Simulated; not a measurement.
Pa-, 92 electrons, occupied as [Rn] 5f2 6d2 7s2. Method: scalar-relativistic Kohn-Sham, PBE, spin-unpolarised, spherical densities, finite nucleus; Fermi nuclear charge, rms radius 5.6995 fm; hard spherical wall at 15 bohr; computed with a radial shooting solver on a logarithmic mesh with Libxc functionals.

Local quantities along the radius. ELF = 1/(1 + alpha^2) is the electron localisation function; alpha = (tau - tau_W)/tau_unif compares the Pauli kinetic energy density with that of the uniform gas; r v_xc is r times the local exchange-correlation potential (hartree bohr). tau is taken from the large components.

r (bohr)	ELF	alpha	r v_xc
0.0005531	1.000	0.01749	-0.1345
0.0007678	1.000	0.01921	-0.1494
0.001057	1.000	0.02171	-0.1696
0.001468	0.999	0.02566	-0.1985
0.002021	0.999	0.03182	-0.2355
0.002806	0.998	0.04257	-0.2824
0.003864	0.996	0.06184	-0.3355
0.005365	0.990	0.1020	-0.3935
0.007388	0.965	0.1914	-0.4471
0.01026	0.850	0.4209	-0.4905
0.01412	0.537	0.9280	-0.5181
0.01961	0.335	1.408	-0.5487
0.027	0.493	1.014	-0.6655
0.03748	0.728	0.6119	-0.8255
0.05161	0.662	0.7144	-0.8990
0.07165	0.363	1.325	-0.8981
0.09867	0.532	0.9385	-1.081
0.137	0.696	0.6606	-1.243
0.1886	0.338	1.398	-1.139
0.2619	0.556	0.8933	-1.369
0.3606	0.693	0.6658	-1.496
0.5006	0.328	1.430	-1.235
0.6894	0.582	0.8475	-1.328
0.957	0.530	0.9418	-1.264
1.318	0.380	1.277	-1.124
1.83	0.589	0.8359	-1.115
2.519	0.327	1.435	-0.9304
3.498	0.214	1.915	-0.8133
4.817	0.397	1.233	-0.8039
6.686	0.243	1.765	-0.6786
9.208	0.042	4.747	-0.5087
12.78	0.003	19.03	-0.3535

On this mesh the ELF has minima near r = 0.020, 0.072, 0.22, 0.50, 1.3, 3.0 bohr, which separate the shells, and maxima near 0.044 (0.74), 0.14 (0.70), 0.31 (0.70), 0.81 (0.65), 1.8 (0.59), 4.8 (0.40).

Self-consistent cycle (total energy in hartree, residual of the potential): 1: -27189.89898, 6e+00; 2: -27191.22632, 5e+00; 3: -27187.58162, 3e+00; 4: -27189.27443, 2e+00; 5: -27190.26450, 1e+00; 6: -27190.45862, 6e-01; 7: -27190.58270, 3e-02; 8: -27190.58518, 5e-02; 9: -27190.58591, 2e-02; 10: -27190.58611, 3e-03; 11: -27190.58613, 4e-05; 12: -27190.58613, 1e-04; 13: -27190.58613, 6e-05; 14: -27190.58613, 6e-06; 15: -27190.58613, 2e-06; 16: -27190.58613, 2e-07; 17: -27190.58613, 9e-09.

Cost: the calculation behind this needed 0.25 s of wall time on one thread of AMD EPYC 7R43. The host was shared with other jobs.
